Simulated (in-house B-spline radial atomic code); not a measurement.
Values are calculated unless marked as measured or tabulated.
C6 from the polarisability at imaginary frequency: Rf⁴⁺

BSE on G0W0@HF linear response of the closed shell [Rn] 5f14, from a B-spline radial code for spherical atoms; scalar-relativistic (spin-free one-electron X2C), finite nucleus, no spin-orbit coupling; shells from n = 4 respond.

The dispersion coefficient of two like species is C6 = (3/π) ∫ α(iu)² du from 0 to ∞.

```json
{"u (hartree)": "0", "α(iu) (bohr³)": "4.252"}
{"u (hartree)": "0.335", "α(iu) (bohr³)": "4.064"}
{"u (hartree)": "0.783", "α(iu) (bohr³)": "3.47"}
{"u (hartree)": "1.34", "α(iu) (bohr³)": "2.704"}
{"u (hartree)": "2.24", "α(iu) (bohr³)": "1.828"}
{"u (hartree)": "3.35", "α(iu) (bohr³)": "1.22"}
{"u (hartree)": "5.03", "α(iu) (bohr³)": "0.7509"}
{"u (hartree)": "7.83", "α(iu) (bohr³)": "0.4087"}
{"u (hartree)": "11.2", "α(iu) (bohr³)": "0.2375"}
{"u (hartree)": "16.8", "α(iu) (bohr³)": "0.1242"}
{"u (hartree)": "28", "α(iu) (bohr³)": "0.05416"}
{"u (hartree)": "55.9", "α(iu) (bohr³)": "0.01754"}
```

Question: Fit one oscillator, α(iu) = α(0)/(1 + u²/ω²), through u = 1.34 and estimate C6.

Answer: From α(0)/α(iu) − 1 = 4.252/2.704 − 1 = 0.5725, ω = u/√0.5725 = 1.7710 hartree (48.2 eV). London's formula gives C6 = (3/4) α(0)² ω = 0.75 × 4.252² × 1.7710 = 24.01 hartree·bohr⁶, and the oscillator holds f = α(0) ω² = 13.34 electrons, of a sum of oscillator strengths of 82.7.

Question: How does that compare with the full integral?

Answer: The program's quadrature over all excitations gives C6 = 26.46, so the single oscillator is off by -9.2 %. At the last point the fit gives α = 0.00426 against 0.0175: higher excitations, and deeper shells where there are any, keep the true curve higher at large u.

The calculation behind this took 15 s of wall time on one thread of Arm Neoverse N1. The host was shared with other jobs, which can slow a run.
